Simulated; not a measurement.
Gas-phase electronic energies from the program, PBE0-D4/def2-TZVP geometries. CBS: MP2 limit from def2 TZ/QZ plus the TZ coupled-cluster correction, frozen cores. Functionals use def2-TZVPP. B3LYP here is the variant with VWN-RPA as its local correlation; programs differ in this. For Ga, Se outer-core shells are correlated without core-valence functions, which leaves a few kJ/mol of doubt a bond. Scalar relativity is left out up to krypton. One conformer a species, not always the lowest.

Consider the redistribution: `C[Se][GaH][F]` + `OB(O)[SiH3]` → `C[Se]B(O)O` + `[F][GaH][SiH3]`.

```csv
level,ΔE (kJ/mol)
PBE-D4,0.8
B3LYP-D4,3.3
B3LYP,3.9
SCS-MP2/def2-TZVPP,1.3
HF/def2-QZVPP,4.6
MP2/def2-QZVPP,0.1
SCS-MP2/def2-QZVPP,1.2
HF/CBS(def2),4.6
```

Task: What does CCSD(T)/CBS give? (Best estimate.)

Result: Computed: +1.3 kJ/mol. The listed levels differ from it by -0.5, 2.0, 2.6, 0.0, 3.3, -1.2, -0.1, 3.3 kJ/mol.

Largest T1 diagnostic among the species: 0.014.

In def2-TZVPP, CCSD(T) changes the Hartree–Fock value by −3.6 kJ/mol (the triples alone add +0.5 kJ/mol) and MP2 changes it by −4.8 kJ/mol.

CCSD(T)/CBS has its own doubt, a few kJ/mol and more with outer-core shells, so smaller differences from it don't rank the levels.

Wall-clock times of runs on species here (7 to 10 atoms): PBE-D4/def2-TZVPP single point (4 runs), 1.3 to 4.5 s each; PBE0-D4/def2-TZVP vibrational analysis (3 runs), 50 s to 2.2 min each. They ran on 2 to 4 threads of AMD EPYC 7R13 or Arm Neoverse V2 (where recorded). Some hosts were shared with other jobs. The program was a development build.
